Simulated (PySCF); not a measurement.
Job file and geometry (Å, from GFN2-xTB) of an NMR shielding run on SMILES F[SiH2]/C=C/Br, C2H4BrFSi, PySCF, GIAO PBE0/pcSseg-1 NMR shielding, non-relativistic, gas phase; density fitting, a coarse starting grid and PySCF grid level 2 are the driver's defaults:

```
$ OMP_NUM_THREADS=1 python probes_run.py task.json out

{"job": {"kind": "nmr", "xc": "PBE0", "basis": "pcSseg-1"}, "charge": 0, "multiplicity": 1}
F     -1.528669    -1.450107    -0.043502
Si    -1.388828     0.150039     0.059371
C      0.452258     0.524398     0.016423
C      1.371864    -0.418922    -0.083204
Br     3.237593    -0.067216    -0.128100
H     -1.977241     0.508508     1.339756
H     -2.067814     0.673155    -1.115165
H      0.764025     1.558122     0.076303
H      1.150373    -1.471983    -0.147062
```

Question: What does the program print?

Answer: 
```
coarse grid: 39296 points
cycle   1  E = -3041.1611437866  dE = -8.016e-01  |g| = 8.815e-01  |ddm| = 2.864e+00
cycle   2  E = -3041.1071767849  dE =  5.397e-02  |g| = 9.085e-01  |ddm| = 1.014e+00
cycle   3  E = -3041.2196987314  dE = -1.125e-01  |g| = 2.167e-01  |ddm| = 7.332e-01
cycle   4  E = -3041.2266781778  dE = -6.979e-03  |g| = 4.081e-02  |ddm| = 1.497e-01
cycle   5  E = -3041.2268522901  dE = -1.741e-04  |g| = 1.993e-02  |ddm| = 4.161e-02
cycle   6  E = -3041.2269523115  dE = -1.000e-04  |g| = 2.773e-03  |ddm| = 1.656e-02
cycle   7  E = -3041.2269534216  dE = -1.110e-06  |g| = 1.339e-03  |ddm| = 3.431e-03
final grid: 80512 points
cycle   8  E = -3041.2269763808  dE =  6.346e-07  |g| = 2.156e-03  |ddm| = 3.726e-03
cycle   9  E = -3041.2269747658  dE =  1.615e-06  |g| = 3.385e-03  |ddm| = 5.240e-03
cycle  10  E = -3041.2269775380  dE = -2.772e-06  |g| = 2.219e-04  |ddm| = 3.066e-03
cycle  11  E = -3041.2269775503  dE = -1.225e-08  |g| = 1.877e-05  |ddm| = 1.833e-04
cycle  12  E = -3041.2269775504  dE = -1.023e-10  |g| = 6.630e-06  |ddm| = 3.088e-05
converged SCF energy = -3041.2269775504

GIAO shielding tensors (ppm)
atom      isotropic    diamagn.    paramagn.     s11        s22        s33       span
  0 F      407.025     470.113     -63.088    379.551    406.721    434.804     55.253
  1 Si     357.181     877.607    -520.426    324.444    325.602    421.498     97.054
  2 C       49.790     260.687    -210.897    -54.335     58.510    145.197    199.532
  3 C       37.787     251.163    -213.376    -72.176     54.513    131.022    203.198
  4 Br    1927.803    3121.363   -1193.560   1280.304   1701.510   2801.595   1521.292
  5 H       26.329      28.188      -1.859     23.237     24.562     31.188      7.951
  6 H       26.328      28.186      -1.858     23.237     24.561     31.186      7.948
  7 H       25.475      30.789      -5.314     22.575     24.031     29.820      7.245
  8 H       24.771      30.035      -5.263     19.497     23.987     30.830     11.333
```

Relativistic effects, spin–orbit coupling among them, are left out; they matter for Br and for the light atoms bonded to it.

Size and cost of the density-fitted run: 136 basis functions, 15 s wall time on 1 thread of an Arm Neoverse V1, shared host; peak memory 0.65 GiB.
